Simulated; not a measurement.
Geometry (Å), basis def2-TZVPD:
```xyz
4

Re    -0.03977    -0.06844     0.00095
F      1.76554     0.49430    -0.00707
F     -0.44488     1.77848    -0.02438
F     -0.98926    -1.70246     0.02356
```

Output of a run of the program:

```
Functional definition: CAM-B3LYP
integrals: 0.09 GiB planned
1003 factors; their error is unknown
integrals: 0.12 GiB planned
239 factors; integrals over basis functions are off by at most 3.6e-5 eV
mean field: 1.01 GiB planned
mean field evaluation 1: about -10255.4057 eV, gradient 7.5e1 eV
mean field evaluation 2: about -10072.7629 eV, gradient 2.4e2 eV
mean field evaluation 4: about -10271.7673 eV, gradient 2.0e1 eV
mean field evaluation 8: about -10272.9104 eV, gradient 2.9e-1 eV
mean field evaluation 16: about -10272.9510 eV, gradient 2.8e-3 eV
mean field evaluation 32: about -10272.5915 eV, gradient 3.9e0 eV
mean field -10272.95102672 eV, -377.5239869757 hartree, gradient 1.6e-5 eV, S^2 3.761605; 2 other end points of the search recorded, 0 dependent functions left out
reference -10272.95115520 eV, -377.5239916971 hartree; 22, 19 occupied and 141, 144 virtual orbitals, 1003 factors
Total energy: -10272.95115520 eV, -377.5239916971 hartree
```

Q: Write an input that produces this run.

A: Several could match; the one computed here: 
Input:
```yaml
crystal:
  periodic: [false, false, false]
  atoms:
    - {symbol: Re, position_ang: [-0.03976755, -0.06843767, 0.00094718]}
    - {symbol: F, position_ang: [1.76553616, 0.49429607, -0.00707260]}
    - {symbol: F, position_ang: [-0.44487969, 1.77847803, -0.02438282]}
    - {symbol: F, position_ang: [-0.98926026, -1.70246021, 0.02356222]}
basis:
  gaussian:
    orbitals: def2-TZVPD
hamiltonian:
  xc: {name: CAM-B3LYP}
total_charge: 1
magnetization: {spin_polarized: true, initial_magnetization: 3}
```

This state (charge 1, quartet) is run at the relaxed geometry of the species with charge 0 and multiplicity 5.
